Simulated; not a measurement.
The same substitution along the group F, Cl, Br, I.

Calculated with an electronic-structure code (gas phase, PBE0-D4/def2-TZVP geometries, no zero-point term in ΔE). CCSD(T)/CBS is the MP2 limit (def2-TZVPP, def2-QZVPP) plus CCSD(T) − MP2 in def2-TZVPP, frozen cores. Functionals use def2-TZVPP. Elements past krypton have def2 core potentials. For Br, I outer-core shells are correlated without core-valence functions, which leaves a few kJ/mol of doubt a bond. Scalar relativity is left out up to krypton. One conformer a species, not always the lowest.

```json
{"reaction": "`CC(C)F` + `CC(C)(C)S` → `CSC(C)(C)C` + `CCF`", "RPA@PBE/def2-TZVPP (kJ/mol)": "27", "HF/CBS(def2) (kJ/mol)": "31", "r2SCAN-D4 (kJ/mol)": "25", "PBE-D4 (kJ/mol)": "20"}
{"reaction": "`CC(C)Cl` + `CC(C)(C)S` → `CSC(C)(C)C` + `CCCl`", "RPA@PBE/def2-TZVPP (kJ/mol)": "22", "HF/CBS(def2) (kJ/mol)": "22", "r2SCAN-D4 (kJ/mol)": "18", "PBE-D4 (kJ/mol)": "14"}
{"reaction": "`CC(C)Br` + `CC(C)(C)S` → `CSC(C)(C)C` + `CCBr`", "RPA@PBE/def2-TZVPP (kJ/mol)": "21", "HF/CBS(def2) (kJ/mol)": "19", "r2SCAN-D4 (kJ/mol)": "16", "PBE-D4 (kJ/mol)": "13"}
{"reaction": "`CC(C)I` + `CC(C)(C)S` → `CSC(C)(C)C` + `CCI`", "RPA@PBE/def2-TZVPP (kJ/mol)": "18", "HF/CBS(def2) (kJ/mol)": "16", "r2SCAN-D4 (kJ/mol)": "13", "PBE-D4 (kJ/mol)": "11"}
```

(1) Give the CCSD(T)/CBS values in the same order. (Best estimate.)

Largest T1 diagnostic: 0.010, for `CC(C)F`.

Results:

(1) The program gave: 25, 19, 18, 16 kJ/mol.

Wall-clock times of runs on species here (8 to 18 atoms): PBE-D4/def2-TZVPP single point (10 runs), 1.4 to 4.3 s each on 2 to 4 threads, plus one NVIDIA H100 GPU for one of the runs; PBE0-D4/def2-TZVP vibrational analysis (9 runs), 30 s to 5.1 min each on 2 to 4 threads. They ran on various AMD EPYC, Arm Neoverse and Intel Xeon processors (where recorded). Some hosts and some GPUs were shared with other jobs. The program was a development build.
